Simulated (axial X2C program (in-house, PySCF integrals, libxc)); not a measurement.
## Worked dissociation energy of SgF⁺: r2SCAN, non-relativistic

All values were computed with an in-house all-electron X2C program for linear molecules (integrals from PySCF). The Hamiltonian is the X2C one with the speed of light multiplied by 100, which is the non-relativistic limit. Basis: Sg dyall-v2z [11s10p9d6f], F dyall-v2z [5s4p1d] (cores contracted in-house); Gaussian nuclei, density fitting, unrestricted open shells. Masses: Sg 269 u (mass number), F 18.998 u.

Molecular state: M_S = 2, Λ = 0 (beyond evenly filled blocks: π+α, π-α, δ+α, δ-α).

* E(Sg+) (2M_S = 5, M_L = 0): -35928.259989 hartree
* E(F) (2M_S = 1, M_L = 0): -99.726434 hartree
* E(SgF⁺) at Re: -36028.116993 hartree
* ωe: 653.4 cm⁻¹
* ωexe: 2.59 cm⁻¹

Q: Work out De and D0.

A: De = -35928.259989 + (-99.726434) − (-36028.116993) = 0.13057 hartree = 3.553 eV. The zero-point energy is ωe/2 − ωexe/4 = 326 cm⁻¹ = 0.040 eV, so D0 = 3.513 eV.

Occupations by symmetry block were frozen at the best pattern of an incomplete PBE0 search. De is counted from the lowest determinant-based energies of the atoms at the same level, without counterpoise correction.

Each atomic determinant is the lowest at this level and need not be a pure term. Totals compare only within one Hamiltonian and basis.

The run behind this (2 atoms in its input) needed 7.7 s (wall time) on one thread of Arm Neoverse N1. The host was shared, so the time is rough.
